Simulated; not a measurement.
Someone meant to run the program with CCSD/STO-3G on H5Si2, charge +1, singlet, at a GFN2-xTB geometry (a state made from the parent by changing its charge).

Here is a job for the program.
Input:
```yaml
crystal:
  periodic: [false, false, false]
  atoms:
    - {symbol: Si, position_ang: [1.20131060, -0.11544258, 0.00821553]}
    - {symbol: Si, position_ang: [-1.17143980, 0.11139830, -0.00823575]}
    - {symbol: H, position_ang: [2.21447834, 0.94473176, -0.05517017]}
    - {symbol: H, position_ang: [2.01320866, -1.33658143, 0.08765646]}
    - {symbol: H, position_ang: [-1.60817165, -0.39057176, 1.29783163]}
    - {symbol: H, position_ang: [-1.41311484, 1.54689571, -0.19378353]}
    - {symbol: H, position_ang: [-1.62459183, -0.70785428, -1.13625118]}
basis:
  gaussian:
    orbitals: STO-3G
total_charge: 1.5
magnetization: {spin_polarized: false}
correlation: {method: ccsd}
```

Output, abridged:

```
Error: invalid value for `total_charge`: a molecule in open space takes a whole number
```

Task: Why isn't this the intended calculation, and what should change?

Result: The charge isn't a whole number. The program stops before any SCF cycle: `Error: invalid value for 'total_charge': a molecule in open space takes a whole number`. Mend: a whole number.
```diff
     orbitals: STO-3G
-total_charge: 1.5
+total_charge: 1
 magnetization: {spin_polarized: false}
```
The mended run converges to -574.01093 Eh.
